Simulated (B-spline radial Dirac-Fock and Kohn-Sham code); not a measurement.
Bk⁷⁺: non-radiative channels of the 4s vacancy

System: the Bk⁷⁺ ion, [Rn] 5f4.

Model: one-electron (LDA, Dirac) transition rates at Dirac-Fock energies. Program: a radial finite-basis atomic code. Kinetic energies are configuration averages from the vacuum level; the two-hole energies are estimated from single-hole states.

| transition | kinetic energy (eV) | width (meV) | share (%) |
| --- | --- | --- | --- |
| N1-N3O2 | 23.99 | 999 | 9.2 |
| N1-N2O7 | 54.78 | 352 | 3.2 |
| N1-N3O3 | 106.0 | 810 | 7.4 |
| N1-N3O4 | 225.4 | 691 | 6.3 |
| N1-N3O5 | 238.3 | 864 | 7.9 |
| N1-N4O1 | 240.5 | 342 | 3.1 |
| N1-N5O1 | 297.3 | 472 | 4.3 |
| N1-N6N7 | 577.0 | 329 | 3.0 |
| N1-N6O1 | 687.4 | 408 | 3.7 |
| N1-N7O1 | 702.4 | 527 | 4.8 |

Coster-Kronig rates are the weakest part of this model and often come out 1.5 to 2.5 times too large. The listed channels hold 53 % of the non-radiative rate. Summed by principal shells, of 10.9 eV in all: NNO 68.7 %, NNP 16.1 %, NNN 10.3 %, NOO 3.9 %, NOP 0.9 %.

Values without a named source are computed, but for edge energies of neutral atoms, which are taken from tables.
